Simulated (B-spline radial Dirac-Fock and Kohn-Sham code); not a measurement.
**Elastic scattering of 300 keV electrons by the free seaborgium atom**

These are calculated numbers from an atomic code on a B-spline grid; the model is relativistic (Dirac) partial waves in the static field of the Dirac-Fock atom with Furness-McCarthy exchange, without polarisation or absorption potentials.

```
θ (°)  dσ/dΩ (a₀²/sr)  Sherman function
    0            1790             0.000
    1             131             0.000
    2            19.8             0.000
    3            5.55             0.000
    5            1.05             0.000
    7           0.336             0.000
   10          0.0975             0.000
   15          0.0223             0.002
   20         0.00771             0.009
   25         0.00335             0.021
   30         0.00171             0.036
   40        0.000640             0.059
   50        0.000336             0.045
   60        0.000215            -0.013
   70        0.000153            -0.102
   80        0.000115            -0.207
   90        8.88e-05            -0.320
  100        7.00e-05            -0.433
  110        5.58e-05            -0.538
  120        4.49e-05            -0.627
  130        3.66e-05            -0.684
  140        3.03e-05            -0.692
  150        2.58e-05            -0.633
  160        2.26e-05            -0.491
  170        2.08e-05            -0.271
  180        2.02e-05             0.000
```

The total elastic cross section is 0.657 a₀², the first transport cross section 0.00176 a₀² and the second, weighted with (3/2) sin²θ, 0.00386 a₀². The mean deflection is ⟨1 − cos θ⟩ = 0.00268, and 0.046 % of the collisions scatter beyond 90°.
